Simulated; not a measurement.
`[SiH3][AlH][Cl]` + `CC[Si]O` → `CC[Si]O[SiH3]` + `[AlH2][Cl]`  (cleavage of the Si–Al bond)

Program: an electronic-structure code. Geometries: PBE0-D4/def2-TZVP. ΔE: electronic, gas phase. CBS: MP2 limit from def2 TZ/QZ plus the TZ coupled-cluster correction, frozen cores. This one scheme is used for every species. DFT in def2-TZVPP. B3LYP here is the variant with VWN-RPA as its local correlation; programs differ in this. HSE06 is defined as in plane-wave codes. One conformer a species, not always the lowest.

`[SiH3][AlH][Cl]`:

Cartesian coordinates in Å:
```
Si -0.309 0.661 -0.818
Al 0.441 -0.637 1.116
Cl 0.221 -2.725 0.977
H -1.754 0.409 -1.077
H 0.450 0.256 -2.034
H -0.121 2.125 -0.620
H 1.073 -0.088 2.457
```

`CC[Si]O`:

Cartesian coordinates in Å:
```
C -0.909 -0.103 -0.399
C 0.457 0.542 -0.573
Si 1.821 0.233 0.734
O 1.050 -0.746 1.821
H -1.391 0.215 0.532
H -1.597 0.152 -1.209
H -0.841 -1.196 -0.379
H 0.907 0.255 -1.536
H 0.369 1.637 -0.644
H 0.133 -0.989 1.653
```

`CC[Si]O[SiH3]`:

Cartesian coordinates in Å:
```
C 0.298 -1.223 -1.102
C 0.180 0.251 -1.500
Si 1.347 1.369 -0.486
O 0.683 1.238 1.020
Si -0.499 0.682 2.016
H 0.003 -1.388 -0.062
H 1.323 -1.590 -1.207
H -0.337 -1.861 -1.721
H -0.854 0.598 -1.366
H 0.418 0.375 -2.562
H -1.738 0.373 1.251
H -0.026 -0.552 2.693
H -0.798 1.726 3.026
```

`[AlH2][Cl]`:

Cartesian coordinates in Å:
```
Al 0.073 -0.029 -0.140
Cl -0.885 0.356 1.685
H 1.611 -0.370 -0.096
H -0.799 0.044 -1.449
```

| level | ΔE (kJ/mol) | difference from CCSD(T)/CBS |
| --- | --- | --- |
| LDA (SPW92) | -56.1 | 29.9 |
| revPBE-D4 | -63.3 | 22.7 |
| BLYP-D4 | -83.9 | 2.1 |
| r2SCAN-D4 | -76.9 | 9.1 |
| B97M-V | -89.6 | -3.6 |
| PBE0-D4 | -66.9 | 19.1 |
| B3LYP-D4 | -88.7 | -2.7 |
| r2SCANh-D4 | -78.6 | 7.4 |
| r2SCAN0-D4 | -81.2 | 4.8 |
| HSE06-D4 | -66.4 | 19.6 |
| BHLYP-D4 | -100.0 | -14.0 |
| CAM-B3LYP-D4 | -93.5 | -7.5 |
| ωB97X-V | -83.7 | 2.3 |
| ωB97M-V | -89.1 | -3.1 |
| B2PLYP | -87.7 | -1.7 |
| PBE-QIDH | -79.1 | 6.9 |
| revPBE | -51.2 | 34.8 |
| BLYP | -74.1 | 11.9 |
| r2SCAN | -75.5 | 10.5 |
| PBE0 | -62.7 | 23.3 |
| B3LYP | -81.3 | 4.7 |
| r2SCANh | -77.1 | 8.9 |
| r2SCAN0 | -79.5 | 6.5 |
| HSE06 | -62.5 | 23.5 |
| BHLYP | -94.5 | -8.5 |
| CAM-B3LYP | -89.2 | -3.2 |
| LC-ωPBE | -73.7 | 12.3 |
| RPA@PBE/def2-TZVPP | -86.6 | -0.6 |
| HF/def2-SVP | -101.3 | -15.3 |
| MP2/def2-SVP | -87.8 | -1.8 |
| HF/def2-TZVPP | -110.5 | -24.5 |
| MP2/def2-TZVPP | -93.9 | -7.9 |
| SCS-MP2/def2-TZVPP | -98.2 | -12.2 |
| CCSD/def2-TZVPP | -88.2 | -2.2 |
| CCSD(T)/def2-TZVPP | -84.9 | 1.1 |
| HF/def2-QZVPP | -113.3 | -27.3 |
| MP2/def2-QZVPP | -95.5 | -9.5 |
| SCS-MP2/def2-QZVPP | -99.5 | -13.5 |
| MP2/CBS(def2) | -94.9 | -8.9 |
| CCSD/CBS(def2) | -89.3 | -3.3 |
| CCSD(T)/CBS | -86.0 | 0 |

Problem. What do rigid-rotor, harmonic-oscillator terms from PBE0-D4/def2-TZVP frequencies (298.15 K, 1 bar) make of the CCSD(T)/CBS value? (Best estimate.)

Solution. The calculation gave: ΔZPE = -5.9 kJ/mol, ΔH = -92.1 kJ/mol, ΔS = -18 J/(mol·K), ΔG = -86.6 kJ/mol. Modes under 50 cm⁻¹ make the entropy rough.

Largest T1 diagnostic among the species: 0.013.

Leaving LDA and LC-ωPBE aside and taking each functional with its dispersion term where it has one, the values, not all of them listed here, spread over 42.2 kJ/mol, from BHLYP-D4 to PBE-D4. In def2-TZVPP, CCSD(T) changes the Hartree–Fock value by +25.6 kJ/mol (the triples alone add +3.3 kJ/mol) and MP2 changes it by +16.6 kJ/mol.

CCSD(T)/CBS has its own doubt, a few kJ/mol and more with outer-core shells, so smaller differences from it don't rank the levels.

Wall-clock times of runs on species here (4 to 13 atoms): LC-wPBE/def2-TZVPP single point (2 runs), 0.55 to 1.7 s each on 4 threads; PBE-D4/def2-TZVPP single point (4 runs), 0.5 to 2.6 s each on 2 to 4 threads; B3LYP-D4/def2-TZVPP single point (4 runs), 0.65 to 4.4 s each on 2 to 4 threads; HSE06-D4/def2-TZVPP single point (2 runs), 2.6 to 4.4 s each on 2 to 4 threads; wB97M-V/def2-TZVPP single point (4 runs), 1.8 to 14 s each on 2 to 4 threads; PBE0-D4/def2-TZVP vibrational analysis (4 runs), 2.9 s to 2.3 min each on 2 to 4 threads. They ran on Arm Neoverse V1 or Arm Neoverse V2 (where recorded). Some hosts were shared, so the times are rough. The program was a development build.
